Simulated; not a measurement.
C2H3NSe can be A, `CN=C=[Se]`, or B, `N#CC[SeH]`.

Isolated molecules relaxed with PBE0-D4/def2-TZVP; ΔE leaves out vibrations. CCSD(T)/CBS is the MP2 limit (def2-TZVPP, def2-QZVPP) plus CCSD(T) − MP2 in def2-TZVPP, frozen cores. Functionals use def2-TZVPP. B3LYP here is the variant with VWN-RPA as its local correlation; programs differ in this. For Se outer-core shells are correlated without core-valence functions, which leaves a few kJ/mol of doubt a bond. Scalar relativity is left out up to krypton. Each species was taken in one conformer, which may not be the lowest.

Task: Which is lower in electronic energy at CCSD(T)/CBS, and by how much? (Estimate.)

Result: The calculation gave: A, by 4.1 kJ/mol.

Task: Give E(B) − E(A) in kJ/mol with B3LYP, PBE0-D4, BLYP-D4, MP2/def2-TZVPP, CCSD(T)/def2-SVP, B3LYP-D4, LDA (SPW92). (An estimate is asked.)

Result: Computed: B3LYP 27.2, PBE0-D4 27.4, BLYP-D4 28.7, MP2/def2-TZVPP 6.9, CCSD(T)/def2-SVP 8.0, B3LYP-D4 24.7, LDA (SPW92) 54.1. None reverses the order clearly.

Task: Does the order hold for the free energy at 298.15 K (harmonic terms from PBE0-D4)? (Estimate.)

Result: the program gave: No: G(B) − G(A) = -3.2 kJ/mol, for one conformer each. Modes under 60 cm⁻¹, often nearly free rotors, make the harmonic entropy too high.

Largest T1 diagnostic: 0.014.

From r2SCAN to r2SCAN0 (25 % exact exchange), in def2-TZVPP and without D4, E(B) − E(A) moves by −5.8 kJ/mol. Leaving LDA and LC-ωPBE aside and taking each functional with its dispersion term where it has one, the values, not all of them listed here, spread over 29.4 kJ/mol, from ωB97M-V to PBE-D4. LDA lies +17.4 kJ/mol from PBE without D4.

Wall times of runs on species here (7 atoms): BLYP-D4/def2-TZVPP single point (2 runs), 2 to 2.4 s each; LC-wPBE/def2-TZVPP single point (2 runs), 2.5 to 2.9 s each; B3LYP-D4/def2-TZVPP single point (2 runs), 3.5 to 4.2 s each; wB97M-V/def2-TZVPP single point (2 runs), 11 to 13 s each; PBE0-D4/def2-TZVP relaxation (2 runs), 20 to 59 s each; PBE0-D4/def2-TZVP vibrational analysis (2 runs), 93 s to 1.9 min each. They ran on 2 threads of Arm Neoverse V1 or Arm Neoverse V2. The hosts were shared with other jobs. The program was a development build.
